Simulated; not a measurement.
CH$_{4}$Al$_{2}$FGa, SMILES `[CH3][Al]1[AlH][Ga]1[F]`. The species carries charge 0 and has multiplicity 1.

Z-matrix (Å, degrees):
```
C
Al 1 1.959
H 1 1.093 2 111.5
H 1 1.094 2 110.8 3 120.4
H 1 1.094 2 110.9 3 -120.4
Al 2 2.476 1 157.0 3 47.3
Ga 2 2.715 1 139.0 3 -76.3
H 2 1.824 1 116.7 3 6.4
F 7 1.761 2 136.4 1 -36.9
```

Q: List the harmonic frequencies (cm⁻¹, unscaled) at PBE0-D4/def2-TZVP. (Best estimate.)

A: Computed: 56i, 62, 81, 100, 140, 204, 272, 333, 545, 620, 625, 647, 665, 958, 1203, 1275, 1432, 1435, 3037, 3120, 3130.

Q: Is this a minimum?

A: No: 1 imaginary mode, so it is a saddle point.

Wall time of a run on this molecule: PBE0-D4/def2-TZVP vibrational analysis, 3.6 min. It ran on 2 threads of Intel Xeon Platinum 8488C. Shared host; development build.
